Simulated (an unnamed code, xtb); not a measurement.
PBE against B3LYP (VWN5) for C2H9ClSi2 (SMILES [SiH3]CC[SiH2]Cl), multiplicity 1. Each level is taken at its own relaxed geometries (xtb for GFN2-xTB; the unnamed code for the rest; where no basis is named, def2-TZVP; DFT functionals carry a dispersion term only where D3 is named).

The structure compared is the lowest at B3LYP (VWN5) among those that both levels reach and that pass the checks made (modes over 15 cm⁻¹, clear bonding, no singlet with degenerate open orbitals and, where defined, T1 under 0.022 for singlets or 0.03 for open shells and <S²> within 0.1 of the pure value). Its geometry at B3LYP (VWN5):

```xyz
14

Si    -2.0677     0.5392    -0.9349
C     -0.2196     0.5487    -0.5458
C      0.1968    -0.5063     0.5045
Si     2.0374    -0.4646     0.8589
Cl     2.5438    -1.8968     2.2753
H     -2.3952     1.5724    -1.9489
H     -2.8475     0.8136     0.2978
H     -2.4688    -0.7904    -1.4589
H      0.3244     0.3923    -1.4835
H      0.0500     1.5548    -0.2067
H     -0.0683    -1.5133     0.1676
H     -0.3409    -0.3495     1.4448
H      2.4401     0.8545     1.3961
H      2.8156    -0.7545    -0.3663
```
Charge 0, spin multiplicity 1.

| quantity | GFN2-xTB | PBE | B3LYP (VWN5) | PBE − B3LYP (VWN5) |
|---|---|---|---|---|
| [SiH3]CC[SiH2]Cl (C1) above [SiH3]CC[SiH2]Cl (Cs) [another conformation, Si–C–C–Si torsions 71° against 180°] (kcal/mol) | 0.7 | 1.4 | 1.6 | -0.2 |
| [SiH3]CC[SiH2]Cl (C1) above [SiH3]CC[SiH2]Cl (Cs) [another conformation, C–C–Si–Cl torsions 56° against 180°; relaxed from a start with a gauche Si–C–C–Si backbone (60°), so not the cost of turning Cl alone] (kcal/mol) | 0.8 | 1.2 | 1.4 | -0.3 |
| mean Cl–Si bond (Å) | 2.021 | 2.078 | 2.077 | 0.000 |
| mean C–C bond (Å) | 1.530 | 1.545 | 1.546 | -0.001 |
| mean C–H bond (Å) | 1.092 | 1.103 | 1.095 | +0.008 |
| mean C–Si bond (Å) | 1.902 | 1.887 | 1.882 | +0.005 |
| mean Si–H bond (Å) | 1.463 | 1.496 | 1.483 | +0.013 |
| highest mode (cm⁻¹) | 2982 | 3018 | 3067 | -49 |
| harmonic zero-point energy (kcal/mol) | 60.48 | 60.24 | 62.08 | -1.84 |

Energy differences are electronic, without zero-point terms. The ab initio and DFT runs are restricted. Only some starts were tried; other isomers or loose complexes may lie lower. Modes are matched by rank, not by symmetry. 

B3LYP (VWN5) is itself an approximate functional, so these are differences between two approximations. Differences are taken before rounding.
Bonds are judged by distance (1.2 times the sum of covalent radii, 1.32 for bridging hydrogen, 1.5 where pieces are held stiffly; atoms across a flat four-ring of two O, N, S or halogen bridges, and doubly bridged s-block atoms, are not joined).
